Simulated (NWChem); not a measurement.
|  | SMILES | formula | geometry optimised at |
|---|---|---|---|
| A | N#CCCC#N | C4H4N2 | B3LYP/6-31G* (spherical d) |
| B | C=C1N=CC=N1 | C4H4N2 | B3LYP/6-31G* (spherical d) |
| C | C#CCCCl | C4H5Cl | PBE0/def2-SVP |
| D | N1C(=C)C=NC=1 | C4H4N2 | B3LYP/6-31G* (spherical d) |

**Question.** Rank by dipole moment, lowest first, as NWChem gives it at PBE/def2-TZVP. Flexible species stand in one conformer each, which need not be the lowest.

**Answer.** A (0.00 D), B (0.49 D), C (1.93 D), D (2.50 D)
